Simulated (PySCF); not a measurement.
# How methods differ on the fine-structure interval of Ac⁵⁴⁺

Ac⁵⁴⁺ [Ar] 3d10 4s2 4p5 [4p1/2^2 4p3/2^3, M_J = 3/2] → Ac⁵⁴⁺ [Ar] 3d10 4s2 4p5 [4p1/2^1 4p3/2^4, M_J = 1/2], as a difference of total energies. Computed with PySCF 2.14 in an uncontracted even-tempered set (16 s from 8.6 bohr⁻², ratio 2.8; 14 p from 11 bohr⁻², ratio 2.8; 8 d from 20 bohr⁻², ratio 2.8; 4 f from 50 bohr⁻², ratio 3), with the two-component X2C-1e Hamiltonian. Correlated levels: [Ne] frozen; the 78 highest virtual spinors dropped. "Screened" scales the spin-orbit matrix elements by Boettger's factors to mimic the two-electron term; Breit and QED terms are absent.

| method | fine-structure interval (cm⁻¹) |
| --- | --- |
| GHF (screened spin-orbit) | 2044700 |
| GMP2 (screened spin-orbit) | 2043600 |
| GHF (bare spin-orbit) | 2100400 |
